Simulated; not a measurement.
Candidate structures and what became of them. HfHCl3. Multiplicity 1 throughout.

Level of theory: PBE0/def2-TZVP with def2 ECPs, restricted.

```csv
,start,first stationary point,final structure,point group,ΔE (kcal/mol)
A,tetrahedral,minimum,"same bonds, tetrahedral",C3v,0.0
B,"trigonal monopyramidal, Cl at the apex",minimum,"same bonds, tetrahedral",C3v,0.0
C,"square planar, trans Cl/Cl, Cl/H","saddle of order 2 (C2v; four-coordinate with largest angles of 180° and 168°, trans Cl/Cl, Cl/H; against the end: Cl–Hf 2.35/2.39 against 2.32 Å; H–Hf 1.88 against 1.83 Å; sorted bond angles differing by up to 75°)","same bonds, tetrahedral",C3v,0.0
D,square pyramidal with the centre at the apex,minimum,"same bonds, tetrahedral",C3v,0.0
E,"square planar, trans Cl/Cl, Cl/H","saddle of order 2 (C2v; four-coordinate with largest angles of 180° and 168°, trans Cl/Cl, Cl/H; against the end: Cl–Hf 2.35/2.39 against 2.32 Å; H–Hf 1.88 against 1.83 Å; sorted bond angles differing by up to 75°)","same bonds, tetrahedral",C3v,0.0
```

A symmetric start tends to keep its symmetry and may stop on a saddle point; such points were followed down their imaginary modes. ΔE is the electronic energy of the final structure above the lowest one found. Bonds are judged by distance (1.2 times the sum of covalent radii, 1.32 for bridging hydrogen, 1.5 where pieces are held stiffly; atoms across a flat four-ring of two O, N, S or halogen bridges, and doubly bridged s-block atoms, are not joined). A few starts can't show that the lowest structure is among them.
Spin–orbit coupling is left out, which matters for heavy atoms.
